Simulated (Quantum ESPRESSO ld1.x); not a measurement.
The astatine ion At3+, 82 electrons, occupied as [Hg] 6p2 (the NIST ground configuration).

Method: Dirac Kohn-Sham, PBE, spin-unpolarised, spherical densities, point nucleus; open shells are shared between the two j in proportion to 2j + 1; computed with ld1.x of Quantum ESPRESSO 7.5.

Energy parts (hartree):
part                     energy
total                 -22925.53
kinetic                27079.71
electron-nucleus      -58256.78
Hartree                 8666.31
exchange-correlation    -414.77

Orbitals (lengths in bohr, moments of r in powers of bohr; r(90%) holds 90 % of the orbital's charge):
orbital	occ.	eigenvalue (hartree)	<r^4>	r(90%)
1s1/2	2	-3520.19	2.949e-07	0.0281
2s1/2	2	-638.459	0.00004160	0.100
2p1/2	2	-613.896	0.00002434	0.0872
2p3/2	4	-518.319	0.00004102	0.0995
3s1/2	2	-156.593	0.001493	0.244
3p1/2	2	-145.497	0.001286	0.235
3p3/2	4	-123.950	0.001886	0.259
3d3/2	4	-105.947	0.001222	0.233
3d5/2	6	-101.418	0.001368	0.239
4s1/2	2	-37.7314	0.03191	0.520
4p1/2	2	-32.8678	0.03330	0.527
4p3/2	4	-27.4867	0.04773	0.576
4d3/2	4	-19.6213	0.05335	0.595
4d5/2	6	-18.6182	0.05923	0.610
4f5/2	6	-8.36989	0.07879	0.653
4f7/2	8	-8.13120	0.08323	0.662
5s1/2	2	-7.94109	0.6913	1.12
5p1/2	2	-6.20504	0.8940	1.20
5p3/2	4	-5.10807	1.323	1.32
5d3/2	4	-2.63916	2.978	1.62
5d5/2	6	-2.49357	3.388	1.67
6s1/2	2	-1.73373	20.94	2.63
6p1/2	0.666667	-1.30028	36.04	3.02
6p3/2	1.33333	-1.14539	52.75	3.33
7s1/2	0	-0.64570	406.4	5.51
5f5/2	0	-0.48930	165.3	4.50
5f7/2	0	-0.48510	173.2	4.55

The highest occupied level is 6p3/2 at -31.168 eV. The density falls to 0.001 e/bohr^3 at r = 3.77 bohr.

The run behind this took 1.7 s of wall time on one thread (processor not recorded).
